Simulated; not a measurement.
## Ligand exchange: C3H7I + SiI4 → C3H6I2 + SiHI3

Species: C3H7I (2-iodopropane) `CC(C)I`, singlet; SiI4 `I[Si](I)(I)I`, singlet; C3H6I2 (1,2-diiodopropane) `CC(I)CI`, singlet; SiHI3 (triiodosilane) `I[SiH](I)I`, singlet. The partners trade H for I: C–H and Si–I bonds give way to C–I and Si–H.

Shapes, held fixed at every level: PBE0-D4/def2-TZVP. Flexible molecules stand in one conformer, not always the lowest. Programs: an electronic-structure code. The zero-point and thermal change to 298 K, harmonic and unscaled (PBE0-D4/def2-TZVP), is -7.2 kJ/mol.

**The experiment to reproduce.** Tabulated heats of formation (CRC Handbook of Chemistry and Physics, NIST-JANAF tables): C3H7I -40.3 (CRC); SiI4 -110.5 (JANAF); C3H6I2 +35.6 (CRC); SiHI3 -74.5 (JANAF) kJ/mol, which give ΔH(298 K) = +111.9 kJ/mol.

```csv
level,kind,ΔH (kJ/mol),computed − measured
HF/def2-SVP,Hartree–Fock,+107.4,-4.5
HF/def2-TZVPP,Hartree–Fock,+105.3,-6.5
B3LYP-D4/def2-TZVPP,global hybrid,+111.4,-0.5
PBE0-D4/def2-TZVPP,global hybrid,+115.8,+3.9
r2SCAN0-D4/def2-TZVPP,global hybrid,+114.9,+3.0
MP2/def2-SVP,perturbation theory,+113.6,+1.7
CCSD/def2-SVP,coupled cluster or CI,+106.5,-5.4
CCSD(T)/def2-TZVPP,coupled cluster or CI,+102.6,-9.3
```

Nearest: B3LYP-D4/def2-TZVPP (-0.5); farthest: CCSD(T)/def2-TZVPP (-9.3). 8 of 8 levels lie within 10 kJ/mol. The heats of C3H7I, SiI4, C3H6I2 come from older tables and can be uncertain by 10 kJ/mol or more. The tabulated value of SiHI3 is in doubt (older tables, estimates, or at odds with other calculations) and kept here. For atoms past krypton def2 sets carry core potentials with scalar relativity. Outer-core shells of I are correlated, in sets that cover them unevenly.

Timing: 24 timed runs behind this (inputs of 5 to 11 atoms) took 2.2 s to 2.6 min of wall time each (median 8.5 s), on 2 to 4 threads of various AMD EPYC, Arm Neoverse and Intel Xeon processors, plus one NVIDIA H100 GPU for 9 of the runs. The hosts and some GPUs were shared, and the program was a development build.
